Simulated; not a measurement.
Input (PBE0/def2-TZVPD):

Input:
```yaml
crystal:
  periodic: [false, false, false]
  atoms:
    - {symbol: N, position_ang: [0.17179256, 0.21719815, 0.17938509]}
    - {symbol: H, position_ang: [-0.29166902, -0.45401269, 0.77957238]}
    - {symbol: H, position_ang: [-0.53335689, 0.68929411, -0.37327670]}
    - {symbol: H, position_ang: [0.78301799, -0.28839223, -0.45016018]}
    - {symbol: H, position_ang: [-1.16053999, -1.46727622, -1.21183115]}
basis:
  gaussian:
    orbitals: def2-TZVPD
hamiltonian:
  xc: {name: PBE0}
total_charge: -1
magnetization: {spin_polarized: true, initial_magnetization: 2}
```

Output:

```
Functional definition: PBE0
integrals: 0.01 GiB planned
383 factors; their error is unknown
mean field: 0.16 GiB planned
mean field evaluation 1: about -1546.7199 eV, gradient 1.6e1 eV
mean field evaluation 2: about -1544.6775 eV, gradient 3.3e1 eV
mean field evaluation 4: about -1549.5042 eV, gradient 2.9e0 eV
mean field evaluation 8: about -1549.5857 eV, gradient 2.8e-1 eV
mean field evaluation 16: about -1549.5863 eV, gradient 5.9e-4 eV
integrals: 0.05 GiB planned
a density is far from that of the atoms, so the factors are made again for it
569 factors; integrals over basis functions are off by at most 9.3e-4 eV
mean field: 0.19 GiB planned
mean field -1549.58625797 eV, -56.9462446332 hartree, gradient 1.5e-5 eV, S^2 2.002332; 0 other end points of the search recorded, 0 dependent functions left out
reference -1549.58628769 eV, -56.9462457251 hartree; 7, 5 occupied and 66, 68 virtual orbitals, 569 factors
Total energy: -1549.58628769 eV, -56.9462457251 hartree
```

This state (charge -1, triplet) is run at the B3LYP-D3(BJ)/def2-TZVP geometry of the species with charge 0 and multiplicity 2, a loose complex of NH₃ and an H atom. The triplet is not the anion's ground state, which is the singlet (H⁻ beside NH₃). Its extra electron is held only by the finite basis, so the energy is specific to def2-TZVPD.
